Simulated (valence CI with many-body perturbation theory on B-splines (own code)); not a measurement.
## Forbidden lines of Bh CI

Method: configuration interaction combined with many-body perturbation theory (CI+MBPT): five valence electrons over a frozen Dirac-Fock core [He], radial functions for each j: 11 s, 11 p, 10 d, 8 f, 5 g, 2 h, with the one-electron correlation potential Σ1, the two-electron term Σ2, the three-electron term Σ3, Breit, model QED; selected CI, second order for the rest, scaled by the run's own slope (own B-spline code, finite nucleus).

No measured spectrum was set against this ion. As an estimate, large intervals hold to a few tenths of a per cent, small ones and those within an open d or f shell to about a per cent. Among the levels kept, up to 5600 cm⁻¹ of a level comes from second order outside the variational space, and about a tenth of that is noise between levels of different J, which matters for small intervals.

Lines 51 to 98 of 98 in falling wavelength, among levels below 2488.4 Ry, chosen from the decays that carry over 1 % of a level's rate. Wavelengths and rates use the calculated energies. Electric multipoles are in the length gauge with retardation, E1 and E2 with the static RPA response of the core. M1 uses the relativistic operator with retardation. S is in atomic units (e²a₀⁴ for E2 and M2, e²a₀⁶ for E3), for M1 in squared Bohr magnetons. Weak lines are less certain than strong ones. Lines between different terms over intervals too small for the method are left out, as are lines whose strength nearly cancels. The highest levels of a list are the least certain.

Levels are named by their leading jj configuration (3d3/2^4 stands for four electrons in 3d with j = 3/2), which in mixed levels can hold well under half, so a name can repeat and another be missing. Letters in brackets count levels of one name in rising energy.

```csv
λ vac (Å),Upper,Lower,Type,A (s⁻¹),S (a.u.)
0.6083,(2s^2 2p1/2 2p3/2 3p3/2) J=5/2 [b],(2s^2 2p1/2 2p3/2^2) J=1/2,E2,5.35e+12,2.39e-06
0.6075,(2s^2 2p1/2^2 3p3/2) J=3/2,(2s^2 2p1/2^2 2p3/2) J=3/2,E2,1.34e+13,3.95e-06
0.6069,(2s^2 2p1/2 2p3/2 3p3/2) J=5/2 [a],(2s^2 2p1/2 2p3/2^2) J=5/2,E2,2.12e+12,9.37e-07
0.6068,(2s^2 2p1/2 2p3/2 3p3/2) J=1/2 [a],(2s^2 2p1/2 2p3/2^2) J=5/2,E2,3.22e+12,4.72e-07
0.6067,(2s^2 2p1/2 2p3/2 3p3/2) J=3/2 [a],(2s^2 2p1/2 2p3/2^2) J=5/2,E2,7.33e+12,2.15e-06
0.6067,(2s^2 2p1/2 2p3/2 3p3/2) J=7/2,(2s^2 2p1/2 2p3/2^2) J=5/2,E2,9.64e+12,5.66e-06
0.6065,(2s 2p1/2^2 2p3/2 3p3/2) J=1/2 [a],(2s 2p1/2^2 2p3/2^2) J=5/2,E2,1.55e+13,2.27e-06
0.6065,(2s^2 2p1/2 2p3/2 3p3/2) J=5/2 [a],(2s^2 2p1/2 2p3/2^2) J=3/2,E2,8.55e+12,3.76e-06
0.6064,(2s^2 2p1/2 2p3/2 3p3/2) J=1/2 [a],(2s^2 2p1/2 2p3/2^2) J=3/2,E2,7.59e+12,1.11e-06
0.6063,(2s^2 2p1/2 2p3/2 3p3/2) J=3/2 [a],(2s^2 2p1/2 2p3/2^2) J=3/2,E2,3.19e+12,9.33e-07
0.6063,(2s^2 2p1/2 2p3/2 3p3/2) J=7/2,(2s^2 2p1/2 2p3/2^2) J=3/2,E2,1.08e+12,6.33e-07
0.6038,(2s^2 2p1/2 2p3/2 3p3/2) J=1/2 [b],(2s^2 2p1/2 2p3/2^2) J=5/2,E2,1.73e+13,2.48e-06
0.6034,(2s^2 2p1/2 2p3/2 3p3/2) J=1/2 [b],(2s^2 2p1/2 2p3/2^2) J=3/2,E2,9.69e+12,1.38e-06
0.5888,(2s 2p1/2^2 2p3/2 3d5/2) J=9/2,(2s 2p1/2^2 2p3/2^2) J=5/2,M2,1.58e+12,1.00e-06
0.5888,(2s 2p1/2^2 2p3/2 3d5/2) J=9/2,(2s 2p1/2^2 2p3/2^2) J=5/2,E3,1.05e+11,8.21e-08
0.5869,(2s^2 2p1/2 2p3/2 3d5/2) J=9/2,(2s^2 2p1/2 2p3/2^2) J=5/2,M2,1.59e+12,9.86e-07
0.5869,(2s^2 2p1/2 2p3/2 3d5/2) J=9/2,(2s^2 2p1/2 2p3/2^2) J=5/2,E3,1.07e+11,8.16e-08
0.5868,(2s^2 2p1/2 2p3/2 3d5/2) J=7/2 [a],(2s^2 2p1/2 2p3/2^2) J=3/2,M2,1.34e+12,6.65e-07
0.4486,(2s^2 2p1/2^2 4p3/2) J=3/2,(2s^2 2p1/2^2 2p3/2) J=3/2,E2,5.34e+12,3.46e-07
0.4420,(2s^2 2p1/2^2 4f7/2) J=7/2,(2s^2 2p1/2^2 2p3/2) J=3/2,E2,5.93e+13,7.15e-06
0.4265,(2s^2 2p1/2 2p3/2 3p3/2) J=5/2 [a],(2s^2 2p1/2^2 2p3/2) J=3/2,E2,2.51e+12,1.90e-07
0.4265,(2s^2 2p1/2 2p3/2 3p3/2) J=5/2 [a],(2s^2 2p1/2^2 2p3/2) J=3/2,M1,2.17e+12,3.75e-02
0.4264,(2s^2 2p1/2 2p3/2 3p3/2) J=1/2 [a],(2s^2 2p1/2^2 2p3/2) J=3/2,E2,5.85e+12,1.47e-07
0.4264,(2s^2 2p1/2 2p3/2 3p3/2) J=1/2 [a],(2s^2 2p1/2^2 2p3/2) J=3/2,M1,1.47e+12,8.45e-03
0.4264,(2s^2 2p1/2 2p3/2 3p3/2) J=3/2 [a],(2s^2 2p1/2^2 2p3/2) J=3/2,E2,1.15e+13,5.77e-07
0.4264,(2s^2 2p1/2 2p3/2 3p3/2) J=7/2,(2s^2 2p1/2^2 2p3/2) J=3/2,E2,1.34e+13,1.35e-06
0.4257,(2s^2 2p1/2 2p3/2 3p3/2) J=3/2 [b],(2s^2 2p1/2^2 2p3/2) J=3/2,M1,2.19e+12,2.51e-02
0.4257,(2s^2 2p1/2 2p3/2 3p3/2) J=3/2 [b],(2s^2 2p1/2^2 2p3/2) J=3/2,E2,1.98e+12,9.89e-08
0.4256,(2s^2 2p1/2 2p3/2 3p3/2) J=5/2 [b],(2s^2 2p1/2^2 2p3/2) J=3/2,E2,1.12e+13,8.35e-07
0.4250,(2s^2 2p1/2 2p3/2 3p3/2) J=1/2 [b],(2s^2 2p1/2^2 2p3/2) J=3/2,E2,7.53e+12,1.86e-07
0.4167,(2s^2 2p1/2 2p3/2 3d5/2) J=7/2 [a],(2s^2 2p1/2^2 2p3/2) J=3/2,M2,1.03e+12,9.26e-08
0.4165,(2s^2 2p1/2 2p3/2 3d5/2) J=9/2,(2s^2 2p1/2^2 2p3/2) J=3/2,E3,4.45e+11,3.08e-08
0.4162,(2s 2p1/2^2 2p3/2 3d3/2) J=5/2 [a],(2s^2 2p1/2^2 2p3/2) J=3/2,E2,6.12e+13,4.09e-06
0.4161,(2s 2p1/2^2 2p3/2 3d3/2) J=7/2,(2s^2 2p1/2^2 2p3/2) J=3/2,E2,1.04e+14,9.25e-06
0.4160,(2s 2p1/2^2 2p3/2 3d3/2) J=3/2 [a],(2s^2 2p1/2^2 2p3/2) J=3/2,E2,2.17e+13,9.67e-07
0.4140,(2s 2p1/2^2 2p3/2 3d3/2) J=3/2 [b],(2s^2 2p1/2^2 2p3/2) J=3/2,E2,7.93e+13,3.44e-06
0.4140,(2s 2p1/2^2 2p3/2 3d3/2) J=5/2 [b],(2s^2 2p1/2^2 2p3/2) J=3/2,E2,5.24e+13,3.41e-06
0.4137,(2s 2p1/2^2 2p3/2 3d3/2) J=1/2 [b],(2s^2 2p1/2^2 2p3/2) J=3/2,E2,1.04e+14,2.26e-06
0.4086,(2s 2p1/2^2 2p3/2 3d5/2) J=5/2 [a],(2s^2 2p1/2^2 2p3/2) J=3/2,E2,9.02e+13,5.51e-06
0.4083,(2s 2p1/2^2 2p3/2 3d5/2) J=3/2 [a],(2s^2 2p1/2^2 2p3/2) J=3/2,E2,1.72e+14,6.98e-06
0.4080,(2s 2p1/2^2 2p3/2 3d5/2) J=1/2,(2s^2 2p1/2^2 2p3/2) J=3/2,E2,1.74e+14,3.50e-06
0.4068,(2s 2p1/2^2 2p3/2 3d5/2) J=7/2 [b],(2s^2 2p1/2^2 2p3/2) J=3/2,E2,1.07e+14,8.54e-06
0.4003,(2s^2 2p1/2^2 5p3/2) J=3/2,(2s^2 2p1/2^2 2p3/2) J=3/2,E2,2.25e+12,8.24e-08
0.3982,(2s^2 2p1/2^2 5f5/2) J=5/2,(2s^2 2p1/2^2 2p3/2) J=3/2,E2,9.30e+12,4.99e-07
0.3976,(2s^2 2p1/2^2 5f7/2) J=7/2,(2s^2 2p1/2^2 2p3/2) J=3/2,E2,3.71e+13,2.63e-06
0.3782,(2s^2 2p1/2^2 6p3/2) J=3/2,(2s^2 2p1/2^2 2p3/2) J=3/2,E2,1.31e+12,3.62e-08
0.3772,(2s^2 2p1/2^2 6f5/2) J=5/2,(2s^2 2p1/2^2 2p3/2) J=3/2,E2,6.01e+12,2.46e-07
0.3769,(2s^2 2p1/2^2 6f7/2) J=7/2,(2s^2 2p1/2^2 2p3/2) J=3/2,E2,2.54e+13,1.38e-06
```

Time and hardware: the calculation behind this took 92 s of wall time on one thread of Intel Xeon Platinum 8559C (Emerald Rapids). The host was shared with other jobs.
